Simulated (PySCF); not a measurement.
H6Al2O2, singlet, at a GFN2-xTB geometry (such geometries of metal compounds can be far from the true shape); HF/6-31G* run with PySCF.

Here is a job for PySCF.
```python
from pyscf import gto, scf

mol = gto.M(
    atom='''
Al    1.368479    0.159659    0.003086
Al   -1.368479   -0.159659   -0.003086
O    -0.140818    1.207089   -0.005295
H    -0.251657    2.157200   -0.009463
H     2.064099    0.246815    1.372003
H     2.071565    0.235690   -1.362675
O     0.140818   -1.207089    0.005295
H     0.251657   -2.157200    0.009463
H    -2.071565   -0.235690    1.362675
H    -2.064099   -0.246815   -1.372003
''',
    basis='6-31g*',
    charge=0,
    spin=0,
    verbose=3,
)

mf = scf.RHF(mol)
mf.kernel()
mf.analyze()
```

Output, abridged:

```
converged SCF energy = -637.171991813335
**** MO energy ****
MO #1   energy= -58.4501127997742  occ= 2
MO #2   energy= -58.4501126300436  occ= 2
MO #3   energy= -20.5976404380646  occ= 2
MO #4   energy= -20.5976404118264  occ= 2
MO #5   energy= -4.87523876668367  occ= 2
MO #6   energy= -4.87519865156197  occ= 2
MO #7   energy= -3.19054324884875  occ= 2
MO #8   energy= -3.19004800900057  occ= 2
MO #9   energy= -3.1898695581187   occ= 2
MO #10  energy= -3.18980688774352  occ= 2
MO #11  energy= -3.18754806139022  occ= 2
MO #12  energy= -3.1875137842403   occ= 2
MO #13  energy= -1.38609218338329  occ= 2
MO #14  energy= -1.35855101492191  occ= 2
MO #15  energy= -0.808308162745738 occ= 2
MO #16  energy= -0.700658781376021 occ= 2
MO #17  energy= -0.662173060450161 occ= 2
MO #18  energy= -0.607181601910696 occ= 2
MO #19  energy= -0.593758589174793 occ= 2
MO #20  energy= -0.54919606954027  occ= 2
MO #21  energy= -0.50105207754499  occ= 2
MO #22  energy= -0.464551959471442 occ= 2
MO #23  energy= -0.415542200886229 occ= 2
MO #24  energy= -0.400394181136991 occ= 2
MO #25  energy= 0.0890984928474587 occ= 0
MO #26  energy= 0.124659007762189  occ= 0
MO #27  energy= 0.139822975452885  occ= 0
MO #28  energy= 0.149891473268588  occ= 0
MO #29  energy= 0.167311573299457  occ= 0
MO #30  energy= 0.197524129975025  occ= 0
MO #31  energy= 0.242556096524844  occ= 0
MO #32  energy= 0.271502714501473  occ= 0
 ** Mulliken atomic charges  **
charge of    0Al =      0.81199
charge of    1Al =      0.81199
charge of    2O =     -0.76115
charge of    3H =      0.36719
charge of    4H =     -0.20901
charge of    5H =     -0.20901
charge of    6O =     -0.76115
charge of    7H =      0.36719
charge of    8H =     -0.20901
charge of    9H =     -0.20901
Dipole moment(X, Y, Z, Debye): -0.00000, -0.00000,  0.00000
```
